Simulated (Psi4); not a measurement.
Here is a job for Psi4.
```
memory 2 GB

molecule mol {
0 2
  C     0.835192   -0.011737   -0.937763
  C     2.084743   -0.177637   -0.169537
  C    -0.254507    0.777394   -0.466430
  H     0.677043   -0.663505   -1.782533
  H     2.085227   -1.137528    0.358041
  Cl   -1.350148   -0.283367    0.715905
  H     2.948546   -0.189084   -0.835151
  H     2.203159    0.612184    0.568440
  H     0.023736    1.600461    0.184586
  H    -0.977760    1.066592   -1.221389
}

set basis sto-3g
set reference uks
set scf_type pk
set puream true
set d_convergence 1e-8
set dft_radial_points 99
set dft_spherical_points 590

energy('pbe')
print_variables()
```

Q: Give the <S^2> at the level Psi4 1.11 with PBE/STO-3G.

A: 0.754

Q: Estimate the dipole moment that PBE/STO-3G returns for this input.

A: 2.66 D

Q: Give the nuclear repulsion energy at the level PBE/STO-3G.

A: 150.0010 Eh

Q: What is the computed total energy (PBE/STO-3G)?

A: -15545.0582 eV

Q: What number of basis functions does PBE/STO-3G give?

A: 30

These values belong to the state on which the SCF converged, which isn't shown to be the lowest.
